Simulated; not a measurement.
Calculated with an electronic-structure code (gas phase, PBE0-D4/def2-TZVP geometries, no zero-point term in ΔE). CBS: MP2 limit from def2 TZ/QZ plus the TZ coupled-cluster correction, frozen cores. This one scheme is used for every species. Functionals use def2-TZVPP. Elements past krypton have def2 core potentials. For Sn outer-core shells are correlated without core-valence functions, which leaves a few kJ/mol of doubt a bond. Each species was taken in one conformer, which may not be the lowest.

Reaction (hydrogenolysis of the Sn–C bond): `[CH3][Sn]([CH3])([OH])[OH]` + H₂ → `[CH3][SnH]([OH])[OH]` + CH₄

Task: Is it downhill or uphill in electronic energy at CCSD(T)/CBS, and by how much? (Estimate.)

Result: The calculation gave: Downhill: ΔE = -26.5 kJ/mol.

Task: What do these levels give: LDA (SPW92), BLYP-D4, r2SCAN-D4, PBE0-D4, r2SCANh-D4, CAM-B3LYP-D4, PBE-QIDH, MP2/def2-SVP, CCSD(T)/def2-SVP, HF/def2-TZVPP, HF/def2-QZVPP, SCS-MP2/def2-QZVPP? (An estimate is asked.)

Result: The calculation gave: LDA (SPW92) -35.7, BLYP-D4 -31.0, r2SCAN-D4 -33.1, PBE0-D4 -34.8, r2SCANh-D4 -34.2, CAM-B3LYP-D4 -39.0, PBE-QIDH -34.3, MP2/def2-SVP -39.2, CCSD(T)/def2-SVP -44.9, HF/def2-TZVPP -56.8, HF/def2-QZVPP -56.8, SCS-MP2/def2-QZVPP -27.7 kJ/mol.

Largest T1 diagnostic among the species: 0.013.

In def2-TZVPP, CCSD(T) changes the Hartree–Fock value by +26.7 kJ/mol (the triples alone add +4.9 kJ/mol) and MP2 changes it by +34.0 kJ/mol. From PBE to PBE0 (25 % exact exchange), in def2-TZVPP and without D4, ΔE moves by −3.2 kJ/mol. At CCSD(T), def2-SVP lies −18.4 kJ/mol from the extrapolated value and def2-TZVPP −3.5 kJ/mol.

Wall-clock times of runs on species here (2 to 13 atoms): BLYP-D4/def2-TZVPP single point (4 runs), 0.1 to 3.1 s each; r2SCAN-D4/def2-TZVPP single point (4 runs), 0.2 to 7 s each; CCSD(T)/def2-SVP single point (4 runs), 0.1 to 20 s each; CCSD(T)/def2-TZVPP single point (4 runs), 0.1 s to 11 min each. They ran on 2 to 4 threads of Arm Neoverse V2 (where recorded). Some hosts were shared with other jobs. The program was a development build.
